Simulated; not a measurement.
Program: an electronic-structure code. Geometries: PBE0-D4/def2-TZVP. ΔE: electronic, gas phase. CCSD(T)/CBS adds triple-zeta CCSD(T) − MP2 to the extrapolated MP2 energy (def2 sets, frozen cores). This one scheme is used for every species. DFT in def2-TZVPP. For Ga outer-core shells are correlated without core-valence functions, which leaves a few kJ/mol of doubt a bond. Scalar relativity is left out up to krypton. Each species was taken in one conformer, which may not be the lowest. Close contacts that the SMILES don't draw, and that count in the energies: O···Ga 2.22 Å in `C[C](C)([GaH2])CO`.

Consider the substitution at a C–C bond: `C[C](C)([GaH2])CO` + `CCO` → `CCO[C](C)(C)[GaH2]` + CH₃OH.

```json
{"species": "`C[C](C)([GaH2])CO`", "revPBE-D4 energy (Eh)": "-2159.02081"}
{"species": "`CCO`", "revPBE-D4 energy (Eh)": "-155.06963"}
{"species": "`CCO[C](C)(C)[GaH2]`", "revPBE-D4 energy (Eh)": "-2198.32388"}
{"species": "CH₃OH", "revPBE-D4 energy (Eh)": "-115.74268"}
```

Question: Work out ΔE.

Answer: ΔE = (-2198.32388) + (-115.74268) − (-2159.02081) − (-155.06963) = 0.02388 Eh = +62.7 kJ/mol. CCSD(T)/CBS gives +73.3 kJ/mol.

Largest T1 diagnostic among the species: 0.012.

From BLYP to BHLYP (50 % exact exchange), in def2-TZVPP and without D4, ΔE moves by +11.7 kJ/mol. In def2-TZVPP, CCSD(T) changes the Hartree–Fock value by +9.6 kJ/mol (the triples alone add +0.0 kJ/mol) and MP2 changes it by +14.8 kJ/mol.

Wall-clock times of runs on species here (6 to 20 atoms): PBE0-D4/def2-TZVPP single point (4 runs), 1.2 to 4.4 s each on 2 threads, plus one NVIDIA H100 GPU for 2 of the runs; PBE0-D4/def2-TZVP vibrational analysis (2 runs), 29 to 63 s each on 2 threads. The processor was AMD EPYC 7R13 (where recorded). Some hosts and some GPUs were shared with other jobs. The program was a development build.
